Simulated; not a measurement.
Gas-phase electronic energies from the program, PBE0-D4/def2-TZVP geometries. CCSD(T)/CBS adds triple-zeta CCSD(T) − MP2 to the extrapolated MP2 energy (def2 sets, frozen cores). This one scheme is used for every species. Functionals use def2-TZVPP. For Se outer-core shells are correlated without core-valence functions, which leaves a few kJ/mol of doubt a bond. Scalar relativity is left out up to krypton. One conformer a species, not always the lowest.

Reaction (substitution at a C–Se bond): `FC#C[SeH]` + NH₃ → `NC#CF` + H₂Se

```csv
level,ΔE (kJ/mol)
LDA (SPW92),7.9
MP2/CBS(def2),37.8
```

Question: What does CCSD(T)/CBS give? (Best estimate.)

Answer: The calculation gave: +31.0 kJ/mol. The listed levels differ from it by -23.1, 6.8 kJ/mol.

Largest T1 diagnostic among the species: 0.013.

From BLYP to BHLYP (50 % exact exchange), in def2-TZVPP and without D4, ΔE moves by −4.2 kJ/mol. In def2-TZVPP, CCSD(T) changes the Hartree–Fock value by +16.5 kJ/mol (the triples alone add +3.1 kJ/mol) and MP2 changes it by +23.3 kJ/mol. Leaving LDA and LC-ωPBE aside and taking each functional with its dispersion term where it has one, the values, not all of them listed here, spread over 10.6 kJ/mol, from CAM-B3LYP-D4 to B97M-V. LDA lies −12.6 kJ/mol from PBE without D4.

CCSD(T)/CBS has its own doubt, a few kJ/mol and more with outer-core shells, so smaller differences from it don't rank the levels.

Wall-clock times of runs on species here (3 to 6 atoms): LC-wPBE/def2-TZVPP single point (4 runs), 0.72 to 2 s each; B3LYP-D4/def2-TZVPP single point (4 runs), 0.81 to 2.8 s each; CCSD(T)/def2-TZVPP single point (4 runs), 1.4 to 42 s each; PBE0-D4/def2-TZVP vibrational analysis (4 runs), 4.5 to 61 s each. They ran on 2 threads of various AMD EPYC, Arm Neoverse and Intel Xeon processors. The hosts were shared, so the times are rough. The program was a development build.
